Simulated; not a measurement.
The mean radii <r> (bohr) of the occupied orbitals of an atom or ion are listed with their occupations. Calculated with a radial shooting solver on a logarithmic mesh with Libxc functionals: scalar-relativistic Kohn-Sham, exchange-only r2SCAN, spin-polarised, spherical densities, finite nucleus; meta-GGA in the generalised Kohn-Sham scheme; Fermi nuclear charge, rms radius of each element as measured or else 0.836 A^(1/3) + 0.57 fm.

| orbital | occ. | <r> |
|---|---|---|
| 1s | 2 | 0.008800 |
| 2s | 2 | 0.03706 |
| 2p | 6 | 0.03876 |
| 3s | 2 | 0.09756 |
| 3p | 6 | 0.1092 |
| 3d | 10 | 0.1015 |
| 4s | 2 | 0.2081 |
| 4p | 6 | 0.2382 |
| 4d | 10 | 0.2467 |
| 4f | 14 | 0.2331 |
| 5s | 2 | 0.4083 |
| 5p | 6 | 0.4785 |
| 5d | 10 | 0.5352 |
| 6s | 2 | 0.8061 |
| 5f | 14 | 0.6112 |
| 6p | 6 | 1.004 |
| 6d | 10 | 1.302 |
| 7s | 2 | 1.812 |
| 7p | 6 | 2.710 |

Name the element and its charge. Open shells, if any, are filled with parallel spins first.

Answer. Z = 118, oganesson, charge 0: Og in [Rn] 5f14 6d10 7s2 7p6. The 1s radius gives Z: for a bare nucleus <r> = (2 gamma + 1)/(2Z) with gamma = sqrt(1 - (Z/c)^2), 0.008546 bohr for Z = 118, and screening makes it slightly larger (0.008800 here). The occupations add up to 118, and the charge is Z minus that.

The calculation behind this took 0.42 s (wall time) on one thread (processor not recorded).
